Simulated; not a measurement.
The numbers below are computed, except where a source is named.
Task: Level of theory: non-relativistic Kohn-Sham, LDA (Slater exchange, Perdew-Wang correlation), spin-unpolarised, spherical densities, point nucleus (a radial shooting solver on a logarithmic mesh with Libxc functionals). Response by self-consistent Sternheimer equations with the Hartree and adiabatic LDA kernel. For heavy and open-shell atoms this level of theory can miss by tens of per cent. Rank Lr5+, Lr4+, Lr, Lr6+, Lr+, Lr2+, Lr3+ (NIST ground configurations) by static dipole polarisability, largest first.

Result: Lr 196.6, Lr+ 92.57, Lr2+ 49.58, Lr3+ 5.997, Lr4+ 4.958, Lr5+ 4.215, Lr6+ 3.656 bohr^3.

Cost: 7 timed runs behind this took 0.91 to 3.8 s of wall time each (median 0.96 s), on one thread (processor not recorded).
